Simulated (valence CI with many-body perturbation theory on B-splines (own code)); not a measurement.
Results of a calculation; reference values are marked as such.
# Ra LXVII: what the settings do

Level of theory: configuration interaction combined with many-body perturbation theory (CI+MBPT): four valence electrons over a frozen Dirac-Fock core [Ar], radial functions for each j: 6 s, 6 p, 5 d, 5 f, 1 g, with the one-electron correlation potential Σ1 (screened to all orders), the two-electron term Σ2, the three-electron term Σ3, Breit, model QED; selected single and double excitations, second order for the rest, scaled by the run's own slope (own B-spline code, finite nucleus).

No measured spectrum was set against this ion. As an estimate, large intervals hold to a few tenths of a per cent, small ones and those within an open d or f shell to about a per cent. The list stops below the first excitations out of the core. Only levels of the ground parity were solved; by the run's estimate the other parity begins above the list, which can be wrong where configurations are misplaced.

The reference run has the lowest level (3d3/2^4) J=0 and an ionisation energy of 7725.19 eV. Its largest variational space holds 7362 state functions.

Levels are named by their leading jj configuration (3d3/2^4 stands for four electrons in 3d with j = 3/2), which in mixed levels can hold well under half, so a name can repeat and another be missing.

Changed runs:
A. logarithmic knot step 0.27 → 0.2
B. QED terms on → off
C. correlating orbitals by l 3 3 3 3 1 → 2 4 1 0 2
D. factor on the speed of light 1 → 0.9 (bad on purpose)

Excitation energies of the reference run in cm⁻¹, and shifts in cm⁻¹:

| Level | Reference | A | B | C | D |
| --- | --- | --- | --- | --- | --- |
| (3d3/2^3 3d5/2) J=1 | 1242660 | +1.0 | -3352 | -863 | +322423 |
| (3d3/2^3 3d5/2) J=4 | 1353720 | +1.1 | -3357 | -807 | +316475 |
| (3d3/2^3 3d5/2) J=2 | 1402650 | +1.1 | -3389 | -430 | +322899 |
| (3d3/2^3 3d5/2) J=3 | 1432610 | +1.1 | -3378 | -421 | +321926 |
| Ionisation energy (eV) | 7725.19 | +0.0016 | -0.44 | -0.34 | +32.55 |

Timing: 5 timed runs behind this needed 13 to 20 s of wall time each (median 16 s), on one thread of Arm Neoverse V1. The hosts were shared, so the times are rough.
